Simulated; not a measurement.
The numbers below are computed, except where a source is named.
Problem. All-electron atom: Hs IX in [Rn] 5f14. Level of theory: Dirac Kohn-Sham, LDA (Slater exchange, Perdew-Wang correlation), spin-unpolarised, spherical densities, finite nucleus; Fermi nuclear charge, rms radius 5.97 fm (estimated from 0.836 A^(1/3) + 0.57 fm) (a radial shooting solver on a logarithmic mesh with Libxc functionals).

Spin-orbit splittings of the eigenvalues, e(l+1/2) - e(l-1/2), with zeta = 2 splitting/(2l+1) and mean radii in bohr:

shell  occ.  splitting (eV)  zeta (eV)  <r> j=l-1/2  <r> j=l+1/2
2p        6            8822       5882      0.03388      0.04655
3p        6            2115       1410       0.1057       0.1282
3d       10           378.2      151.3       0.1095       0.1158
4p        6           593.7      395.8       0.2405       0.2824
4d       10           99.59      39.84       0.2742       0.2857
4f       14           28.85      8.242       0.2655       0.2708
5p        6               ?          ?       0.4975       0.5821
5d       10           23.92      9.569       0.6217       0.6482
5f       14           4.610      1.317       0.7806       0.7988
6p        6           33.63      22.42        1.083        1.279
6d        0           3.721      1.489        1.521        1.578

Estimate the 5p splitting.

Solution. 165.6 eV (zeta = 110.4 eV).

Run time: the run behind this took 0.26 s of wall time on one thread (processor not recorded).
